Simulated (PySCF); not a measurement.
Finite-field polarisability of Au²⁺ (gold, charge +2)

[Xe] 4f14 5d9, 2D determinant. All numbers are calculated (PySCF 2.14, scalar relativity through the core potential, in def2-TZVPPD with the def2 core potential (60 electrons) (6s5p3d2f1g, 59 functions)). Frozen: 5s2 5p6. Energy changes in a uniform field (μhartree):

```
axis  F (au)        HF       MP2      CCSD   CCSD(T)
   x  0.0053   -99.608  -102.166  -102.351  -103.024
   x  0.0106  -398.530  -408.819  -409.557  -412.258
   z  0.0051   -98.101  -100.366  -100.455  -101.122
   z  0.0102  -392.476  -401.545  -401.899  -404.569
```

By symmetry the remaining axis equals x.

Problem. Derive α along x at CCSD(T) from the two fields.

Solution. With ΔE = −αF²/2 − γF⁴/24, α = −(16 ΔE(F) − ΔE(2F))/(6F²) = 7.334 bohr³.

Problem. And the mean polarisability at each level?

Solution. The components xx, yy, zz at CCSD(T) are 7.334, 7.334, 7.775, the third axis being equal by symmetry to one of the two computed. Means: HF 7.242, MP2 7.421, CCSD 7.432, CCSD(T) 7.481 bohr³.

Spin-orbit coupling, absent here, splits the open shell strongly.
